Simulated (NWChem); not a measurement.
```tsv
	SMILES	formula	geometry optimised at
A	O=C=N[Si](F)(F)F	CF3NOSi	B3LYP/6-31G* (spherical d)
B	[NH2][Nb](=[O])([Cl])[Cl]	NbNH2OCl2	PBE0/def2-SVP
C	[PH2][Al]([PH2])[PH2]	AlP3H6	B3LYP/6-31G* (spherical d)
D	C(=CF)=C	C3H3F	PBE-D3(BJ)/def2-SVP
```

### Question
Rank by dipole moment, lowest first, as NWChem gives it at r2SCAN/def2-SVP; def2 core potentials past Kr. Flexible species stand in one conformer each, which need not be the lowest.

### Answer
A (0.18 D), C (0.87 D), D (1.62 D), B (3.72 D)
